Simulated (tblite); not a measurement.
Question: Give a GFN2-xTB geometry of `CN[Si@@H]1C[C@H](C)S1`.

Answer: 
Z-matrix in Å and degrees, rows numbered from 1:
```
C 
N   1  1.4440
Si  2  1.7112  1  121.98
C   3  1.8995  2  116.53  1   -94.77
C   4  1.5355  3   95.92  2  -116.79
C   5  1.5128  4  114.58  3   129.94
S   5  1.8518  4  102.25  3     9.08
H   1  1.0944  2  112.40  3   -80.47
H   1  1.0869  2  108.68  3    39.20
H   1  1.0901  2  110.05  3   158.28
H   2  1.0101  1  112.10  3   146.98
H   3  1.4655  2  117.37  1    44.59
H   4  1.0899  3  113.35  2    -1.69
H   4  1.0885  3  117.30  2   124.74
H   5  1.0912  4  111.44  3  -103.94
H   6  1.0880  5  110.09  4   -57.71
H   6  1.0895  5  109.92  4    62.42
H   6  1.0877  5  110.44  4  -177.40
```

Of the pairs four or more bonds apart, H13···H16 is among the closest relative to their van der Waals radii: 2.48 Å, 103 % of the sum of Bondi's values. The 4-membered ring Si3–C4–C5–S7 has internal angles of 79.4° to 102.2°; it is slightly puckered (a soft mode that the optimisation may not have finished), 0.06 Å rms from its mean plane, widest ring torsion 9°. N2 (silicon-bound nitrogen) has angles 122.0°, 117.4° and 112.1°, sum 351.4°, 0.23 Å off the plane of its three neighbours. The 2 C–C bonds span 1.513 Å (C5–C6, drawn single) to 1.535 Å (C4–C5, drawn single), a spread of 0.022 Å.

Computed geometry: GFN2-xTB, gas phase.

Point group: C1 (no symmetry element, even within 0.4 Å). Its GFN2-xTB frequencies are all real (lowest 37 cm⁻¹). One conformer, not necessarily the lowest (C1–N2–Si3–C4 -95°, N2–Si3–C4–C5 -117°, Si3–C4–C5–C6 130°, C4–C5–S7–Si3 -8°, N2–Si3–S7–C5 122°).

Wall time of the runs with 18 atoms in the input: GFN2-xTB harmonic vibrations run, 2.2 s; GFN2-xTB geometry optimisation, 4.1 s. They ran on one thread of Intel Xeon at 2.5 GHz. Each time covers all that its run computed. The hosts were shared with other jobs, which can slow a run.
